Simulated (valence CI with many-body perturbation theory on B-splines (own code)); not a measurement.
# Forbidden lines of Cf⁴⁹⁺

Computed by configuration interaction combined with many-body perturbation theory (CI+MBPT): three valence electrons over a frozen Dirac-Fock core [Kr] 4d10, radial functions for each j: 8 s, 8 p, 9 d, 9 f, 6 g, 3 h, 2 i, with the one-electron correlation potential Σ1 (screened to all orders), the two-electron term Σ2, the three-electron term Σ3, Breit, model QED; selected single and double excitations, second order for the rest, scaled by the run's own slope (own B-spline code, finite nucleus).

The last digits are not significant, and no measured levels were compared; by estimate large intervals hold to a few tenths of a per cent, small ones and those within an open d or f shell to about a per cent. Core correlation moves these levels by up to 7500 cm⁻¹, and in measured spectra 5 to 20 % of such shifts remained as error; rates that hang on mixing are uncertain with them. Only levels of the ground parity were solved; by the run's estimate the other parity begins above the list, which can be wrong where configurations are misplaced.

Lines 51 to 100 of 120 in falling wavelength, among levels below 727880 cm⁻¹, chosen from the decays that carry over 1 % of a level's rate. Wavelengths and rates use the calculated energies. Weak lines are less certain than strong ones. Lines between different terms over intervals too small for the method are left out, as are lines whose strength nearly cancels. Where a level lies close to another of its J and parity, the split of strength between their lines is uncertain. The highest levels of a list are the least certain. Branching is blank where the lifetime is uncertain.

Levels are named by their leading jj configuration (3d3/2^4 stands for four electrons in 3d with j = 3/2), which in mixed levels can hold well under half, so a name can repeat and another be missing. Letters in brackets count levels of one name in rising energy.

```
λ vac (nm)                       Upper                       Lower  Type   A (s⁻¹)  Branch %
     62.84   (4f5/2^2 4f7/2) J=5/2 [b]             (4f5/2^3) J=5/2    M1  3.96e+04      56.5
     62.59   (4f5/2^2 4f7/2) J=3/2 [b]             (4f5/2^3) J=5/2    M1  2.28e+04      89.6
     62.43       (4f5/2 4f7/2^2) J=1/2   (4f5/2^2 4f7/2) J=3/2 [b]    M1  6.73e+04      80.4
     61.99       (4f5/2 4f7/2^2) J=1/2       (4f5/2^2 4f7/2) J=1/2    M1  8.78e+03      10.5
     61.83   (4f5/2 4f7/2^2) J=7/2 [a]   (4f5/2^2 4f7/2) J=5/2 [a]    M1  6.67e+04      69.6
     60.83   (4f5/2 4f7/2^2) J=5/2 [a]   (4f5/2^2 4f7/2) J=7/2 [b]    M1  1.19e+04      13.4
     60.47  (4f5/2 4f7/2^2) J=13/2 [b]  (4f5/2^2 4f7/2) J=11/2 [b]    M1  1.99e+04      39.7
     59.98      (4f5/2 4f7/2^2) J=15/2      (4f5/2^2 4f7/2) J=13/2    M1  4.43e+04      55.6
     59.61   (4f5/2 4f7/2^2) J=9/2 [b]   (4f5/2^2 4f7/2) J=7/2 [b]    M1  8.68e+04      70.7
     59.05  (4f5/2 4f7/2^2) J=11/2 [a]      (4f5/2^2 4f7/2) J=13/2    M1  6.79e+03       7.9
     58.17   (4f5/2 4f7/2^2) J=7/2 [b]   (4f5/2^2 4f7/2) J=7/2 [a]    M1  1.27e+04      20.4
     57.43             (4f7/2^3) J=9/2   (4f5/2 4f7/2^2) J=7/2 [b]    M1  2.90e+04          
     57.15   (4f5/2 4f7/2^2) J=3/2 [a]   (4f5/2^2 4f7/2) J=3/2 [a]    M1  1.10e+05      80.5
     57.04   (4f5/2 4f7/2^2) J=7/2 [b]   (4f5/2^2 4f7/2) J=5/2 [a]    M1  2.40e+04      38.8
     56.40   (4f5/2 4f7/2^2) J=3/2 [a]   (4f5/2^2 4f7/2) J=5/2 [a]    M1  1.67e+04      12.2
     55.94   (4f5/2 4f7/2^2) J=3/2 [b]   (4f5/2^2 4f7/2) J=3/2 [b]    M1  3.73e+04          
     55.74   (4f5/2 4f7/2^2) J=3/2 [b]   (4f5/2^2 4f7/2) J=5/2 [b]    M1  2.05e+04          
     55.59   (4f5/2 4f7/2^2) J=3/2 [b]       (4f5/2^2 4f7/2) J=1/2    M1  7.36e+04          
     55.31   (4f5/2 4f7/2^2) J=9/2 [a]   (4f5/2^2 4f7/2) J=9/2 [a]    M1  9.79e+04      65.1
     54.86  (4f5/2 4f7/2^2) J=13/2 [a]  (4f5/2^2 4f7/2) J=11/2 [a]    M1  1.61e+05      91.5
     54.82             (4f7/2^3) J=9/2  (4f5/2 4f7/2^2) J=11/2 [a]    M1  2.22e+04          
     53.79   (4f5/2 4f7/2^2) J=7/2 [a]   (4f5/2^2 4f7/2) J=9/2 [a]    M1  1.58e+03       1.6
     53.27             (4f7/2^3) J=9/2   (4f5/2 4f7/2^2) J=7/2 [a]    M1  4.40e+04          
     53.12   (4f5/2^2 4f7/2) J=9/2 [a]             (4f5/2^3) J=9/2    M1  6.84e+04      99.5
     52.31   (4f5/2 4f7/2^2) J=5/2 [b]   (4f5/2^2 4f7/2) J=3/2 [b]    M1  3.70e+04      18.3
     52.30  (4f5/2 4f7/2^2) J=11/2 [a]   (4f5/2^2 4f7/2) J=9/2 [a]    M1  5.47e+04      63.9
     52.14   (4f5/2 4f7/2^2) J=5/2 [b]   (4f5/2^2 4f7/2) J=5/2 [b]    M1  7.82e+04      38.7
     52.13  (4f5/2 4f7/2^2) J=13/2 [b]      (4f5/2^2 4f7/2) J=15/2    M1  7.57e+03      15.1
     51.85             (4f7/2^3) J=9/2   (4f5/2 4f7/2^2) J=9/2 [a]    M1  7.37e+04          
     51.77   (4f5/2 4f7/2^2) J=5/2 [a]   (4f5/2^2 4f7/2) J=7/2 [a]    M1  2.71e+04      30.7
     51.48   (4f5/2 4f7/2^2) J=5/2 [a]   (4f5/2^2 4f7/2) J=3/2 [a]    M1  2.89e+04      32.7
     50.97            (4f7/2^3) J=15/2  (4f5/2 4f7/2^2) J=13/2 [a]    M1  1.30e+05          
     50.88   (4f5/2 4f7/2^2) J=9/2 [b]   (4f5/2^2 4f7/2) J=7/2 [a]    M1  7.81e+03       6.4
     50.87   (4f5/2 4f7/2^2) J=5/2 [a]   (4f5/2^2 4f7/2) J=5/2 [a]    M1  1.08e+04      12.2
     50.13   (4f5/2 4f7/2^2) J=7/2 [b]   (4f5/2^2 4f7/2) J=9/2 [a]    M1  7.15e+02       1.2
     50.09      (4f5/2 4f7/2^2) J=17/2      (4f5/2^2 4f7/2) J=15/2    M1  4.44e+04      96.9
     50.00       (4f5/2^2 4f7/2) J=1/2             (4f5/2^3) J=3/2    M1  5.23e+04      98.4
     49.87   (4f5/2^2 4f7/2) J=5/2 [b]             (4f5/2^3) J=3/2    M1  2.98e+04      42.5
     49.71   (4f5/2^2 4f7/2) J=3/2 [b]             (4f5/2^3) J=3/2    M1  1.13e+03       4.5
     48.28   (4f5/2 4f7/2^2) J=9/2 [c]   (4f5/2^2 4f7/2) J=9/2 [b]    M1  1.90e+04          
     47.37       (4f5/2 4f7/2^2) J=1/2   (4f5/2^2 4f7/2) J=3/2 [a]    M1  6.94e+03       8.3
     47.12   (4f5/2 4f7/2^2) J=5/2 [b]   (4f5/2^2 4f7/2) J=7/2 [b]    M1  3.56e+04      17.6
     46.53   (4f5/2 4f7/2^2) J=9/2 [a]  (4f5/2^2 4f7/2) J=11/2 [a]    M1  1.71e+04      11.4
     46.33   (4f5/2^2 4f7/2) J=7/2 [a]             (4f5/2^3) J=9/2    M1  1.62e+04      93.2
     46.31  (4f5/2 4f7/2^2) J=11/2 [b]      (4f5/2^2 4f7/2) J=13/2    M1  7.14e+03       9.9
     46.13   (4f5/2 4f7/2^2) J=7/2 [c]   (4f5/2^2 4f7/2) J=5/2 [b]    M1  6.31e+04      69.9
     44.92  (4f5/2 4f7/2^2) J=13/2 [b]      (4f5/2^2 4f7/2) J=13/2    M1  2.04e+04      40.7
     44.38  (4f5/2 4f7/2^2) J=11/2 [a]  (4f5/2^2 4f7/2) J=11/2 [a]    M1  1.98e+04      23.2
     43.85   (4f5/2 4f7/2^2) J=7/2 [d]   (4f5/2^2 4f7/2) J=9/2 [b]    M1  4.64e+04      66.2
     43.78   (4f5/2 4f7/2^2) J=9/2 [c]  (4f5/2^2 4f7/2) J=11/2 [b]    M1  2.74e+04
```

Run time: the calculation behind this took 82 s of wall time on one thread of Intel Xeon at 2.3 GHz. The host was shared, so the time is rough.
